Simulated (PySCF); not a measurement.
A PySCF script (with the pyscf-properties extension) for the NMR shieldings of `InChI=1S/C6H15ClSi2/c7-6(5-1-2-5)9-4-3-8/h5-6H,1-4,9H2,8H3/t6-/m1/s1`, on a GFN2-xTB geometry:

```python
import basis_set_exchange as bse
import numpy as np
from pyscf import gto, dft
from pyscf.prop import nmr

atoms = """
Si    3.397256   -1.232905   -0.570143
C     2.877103    0.548750   -0.163471
C     1.371391    0.810879   -0.227035
Si    0.380296    0.039167    1.194663
C    -1.433074    0.658296    1.087290
Cl   -1.395684    2.445129    1.314101
C    -2.119379    0.339343   -0.204905
C    -2.765192   -1.005388   -0.363664
C    -3.613914    0.224908   -0.265967
H     4.860333   -1.289038   -0.616123
H     2.859305   -1.603351   -1.882025
H     2.902847   -2.160568    0.447650
H     3.378085    1.219021   -0.868099
H     3.247160    0.821269    0.826531
H     0.989364    0.454310   -1.186602
H     1.200473    1.891789   -0.212524
H     0.322004   -1.425368    1.111487
H     0.901122    0.465633    2.496527
H    -2.024875    0.281916    1.922648
H    -1.625711    0.756737   -1.073868
H    -2.742931   -1.675574    0.482307
H    -2.685239   -1.505800   -1.316312
H    -4.121004    0.574958   -1.152107
H    -4.171472    0.385651    0.644325
"""
names = dict.fromkeys(["Si", "C", "Cl", "H"], "pcSseg-1")
basis = {el: gto.basis.parse(bse.get_basis(n, elements=[el], fmt="nwchem")) for el, n in names.items()}
mol = gto.M(atom=atoms, basis=basis, charge=0, verbose=0)
mf = dft.RKS(mol, xc="PBE0")
mf.grids.level = 2
mf.grids.alignment = dft.numint.BLKSIZE   # the property module wants whole blocks of grid points
mf.conv_tol = 1e-9
mf.kernel()

calc = nmr.RKS(mf)   # GIAO
C = mf.mo_coeff
Co = C[:, mf.mo_occ > 0]
resp = mf.gen_response(singlet=True, hermi=2)
def vind(x):   # induced exchange potential for any number of trial vectors
    d = np.einsum("pi,xij,qj->xpq", C, 2 * x.reshape(-1, C.shape[1], Co.shape[1]), Co, optimize=True)
    return np.einsum("xpq,pi,qj->xij", resp(d - d.transpose(0, 2, 1)), C, Co, optimize=True).ravel()
mo1, _ = nmr.rhf.solve_mo1(calc, with_cphf=vind)
sigma = calc.kernel(mo1)
for i, s in enumerate(sigma):   # ppm
    print("%2d %-2s %9.2f" % (i, mol.atom_pure_symbol(i), np.trace(s) / 3))
```

Question: What are the results?

Answer: 
```
 0 Si    419.55
 1 C     181.90
 2 C     181.92
 3 Si    386.16
 4 C     129.61
 5 Cl    829.29
 6 C     167.61
 7 C     178.59
 8 C     176.03
 9 H      27.82
10 H      28.00
11 H      27.80
12 H      30.30
13 H      30.88
14 H      30.78
15 H      29.75
16 H      27.21
17 H      27.68
18 H      29.24
19 H      30.83
20 H      31.53
21 H      31.07
22 H      30.95
23 H      31.30
```

These numbers come from an equivalent density-fitted implementation of the same equations, which agrees with the script to about 0.01 ppm for H and up to a few tenths of a ppm for heavy atoms, so last digits may differ.

Question: Turn these shieldings into chemical shifts. Referencing at the same level of theory: ²⁹Si (σref 349.16), ¹³C (σref 186.93), ¹H (σref 31.72) vs TMS; HCl for ³⁵Cl (σref 949.78).

Answer: Averaging equivalent atoms: Si 3: -37.0; Si 0: -70.4; C 4: 57.3; C 6: 19.3; C 8: 10.9; C 7: 8.3; C 1: 5.0; C 2: 5.0; Cl 5: 120; H 16: 4.50; H 17: 4.04; H 9/10/11: 3.84; H 18: 2.48; H 15: 1.97; H 12: 1.41; H 14: 0.93; H 19: 0.89; H 13: 0.84; H 22: 0.77; H 21: 0.65; H 23: 0.41; H 20: 0.19 ppm. 

Size and cost of the density-fitted run: 249 basis functions, 69 s wall time on 1 thread of an Arm Neoverse V2, shared host; peak memory 1.1 GiB.
